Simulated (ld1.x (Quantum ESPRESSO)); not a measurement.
**Scattering properties, ultrasoft potential for Co (Z = 27)**

ld1.x (Quantum ESPRESSO) 7.5 input, shortened:

```
&input
   title='Co', zed=27., rel=1, dft='PBESOL', iswitch=3,
   config='[Ar] 3d7 4s1 4p0'
 /
 &inputp
   pseudotype=3, tm=.true., lloc=-2, rcloc=2.00,
   nlcc=.false.,
   which_augfun='PSQ', rmatch_augfun=1.10
 /
6
4S  1  0   1.00   0.00  1.80  1.95  0.0
4S  1  0   0.00  -0.40  1.80  1.95  0.0
4P  2  1   0.00   0.00  2.20  2.55  0.0
4P  2  1   0.00   4.50  2.20  2.55  0.0
3D  3  2   7.00   0.00  1.05  1.40  0.0
3D  3  2   0.00   2.05  1.05  1.40  0.0
 &test
   configts(1)='3d7 4s1 4p0'
 /
```

The phase is arctan(r·u′/u) with u = r·R(r), unwrapped; energies in Ry, scanned from -3 to 5 Ry. A pole is an energy at which the radial function vanishes at the test radius. The pseudo phase is shifted by a multiple of π to meet the all-electron one at the reference energy, and phase errors are pseudo minus all-electron; the curves can meet again beyond the range given. Levels narrower than the energy grid can be missing from the lists of poles.

```tsv
channel	radius (bohr)	reference energy (Ry)	poles, all-electron	poles, pseudo	unbroken range about the reference energy with phases within 0.05 rad	phase error 1 Ry above the reference energy (rad)
s	2.75	-0.94	0.35	0.35, 3.63	below 2.4	-0.000
p	2.75	-0.55	1.30	1.29	the whole range	-0.001
d	2.75	-1.25	-1.17, 2.99	-1.17, 2.99	the whole range	+0.000
```

Phases in the d channel:

| E (Ry) | all-electron | pseudo |
| --- | --- | --- |
| -3.00 | 1.344 | 1.344 |
| -2.52 | 1.318 | 1.318 |
| -2.04 | 1.274 | 1.274 |
| -1.56 | 1.147 | 1.147 |
| -1.08 | -1.712 | -1.712 |
| -0.60 | -1.907 | -1.907 |
| -0.12 | -2.068 | -2.068 |
| 0.36 | -2.424 | -2.423 |
| 0.84 | -3.419 | -3.417 |
| 1.32 | -4.219 | -4.219 |
| 1.80 | -4.488 | -4.488 |
| 2.28 | -4.610 | -4.610 |
| 2.76 | -4.685 | -4.684 |
| 3.24 | -4.740 | -4.740 |
| 3.72 | -4.791 | -4.790 |
| 4.20 | -4.846 | -4.844 |
| 4.68 | -4.920 | -4.915 |

Run time: the run behind this took 4.4 s on one thread (processor not recorded).
